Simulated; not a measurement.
Reactions of H4OSeSn (`[OH][SnH2][SeH]`).

Isolated molecules relaxed with PBE0-D4/def2-TZVP; ΔE leaves out vibrations. CCSD(T)/CBS is the MP2 limit (def2-TZVPP, def2-QZVPP) plus CCSD(T) − MP2 in def2-TZVPP, frozen cores. This one scheme is used for every species. def2 core potentials past Kr. For Ge, Se, Sn outer-core shells are correlated without core-valence functions, which leaves a few kJ/mol of doubt a bond. Scalar relativity is left out up to krypton. Each species was taken in one conformer, which may not be the lowest. Close contacts that the SMILES don't draw, and that count in the energies: Se···B 2.25 Å in `B[SiH](F)[SeH]`.

```csv
reaction,CCSD(T)/CBS(def2) (kcal/mol)
`[OH][SnH2][SeH]` + `B[SiH](B)F` → `[BH2][SnH2][OH]` + `B[SiH](F)[SeH]`,-0.6
`[OH][SnH2][SeH]` + `C[SiH3]` → `[SiH3]C[SeH]` + `[OH][SnH3]`,?
`[OH][SnH2][SeH]` + `CO[SiH2]F` → `C[O][SnH2][SeH]` + `O[SiH2]F`,?
`[OH][SnH2][SeH]` + `O=C(O)[SeH]` → `[SeH][SnH2][SeH]` + `O=C(O)O`,?
`[OH][SnH2][SeH]` + `O[SiH3]` → `O[SiH2][SnH2][OH]` + H₂Se,17.8
`[OH][SnH2][SeH]` + `C#[C][GeH2][CH3]` → `[CH3][SnH2][SeH]` + `C#[C][GeH2][OH]`,1.6
`[OH][SnH2][SeH]` + `Cl[SiH]1C[SiH2]1` → `[SeH][SiH]1C[SiH2]1` + `[OH][SnH2][Cl]`,2.8
`[OH][SnH2][SeH]` + `CC=C=N` → `CC([SeH])=C=N` + `[OH][SnH3]`,31.3
`[OH][SnH2][SeH]` + `C[O][GeH2][AlH2]` → `C[O][GeH2][SeH]` + `[OH][SnH2][AlH2]`,-0.2
`[OH][SnH2][SeH]` + `[CH3][AlH][SiH2]C` → `[SeH][SnH3]` + `C[SiH2][Al]([CH3])[OH]`,-28.5
```

Task: Fill in the missing values. (An estimate is asked.)

Result: Computed: `[OH][SnH2][SeH]` + `C[SiH3]` → `[SiH3]C[SeH]` + `[OH][SnH3]`: +33.8 kcal/mol; `[OH][SnH2][SeH]` + `CO[SiH2]F` → `C[O][SnH2][SeH]` + `O[SiH2]F`: +0.2 kcal/mol; `[OH][SnH2][SeH]` + `O=C(O)[SeH]` → `[SeH][SnH2][SeH]` + `O=C(O)O`: -19.7 kcal/mol.

Largest T1 diagnostic: 0.014, for `O=C(O)O`.

Wall times of runs on species here (3 to 14 atoms): PBE0-D4/def2-TZVPP single point (30 runs), 0.56 to 19 s each on 2 to 4 threads; PBE0-D4/def2-TZVP relaxation (30 runs), 2.9 s to 2.3 min each on 2 to 4 threads, plus one NVIDIA H100 GPU for one of the runs; CCSD(T)/def2-QZVPP single point (2 runs), 7.5 s to 1.9 min each on 2 to 4 threads; PBE0-D4/def2-TZVP vibrational analysis (25 runs), 4.5 s to 7.6 min each on 2 to 4 threads. They ran on various AMD EPYC, Arm Neoverse and Intel Xeon processors (where recorded). Some hosts and some GPUs were shared, and the program was a development build.
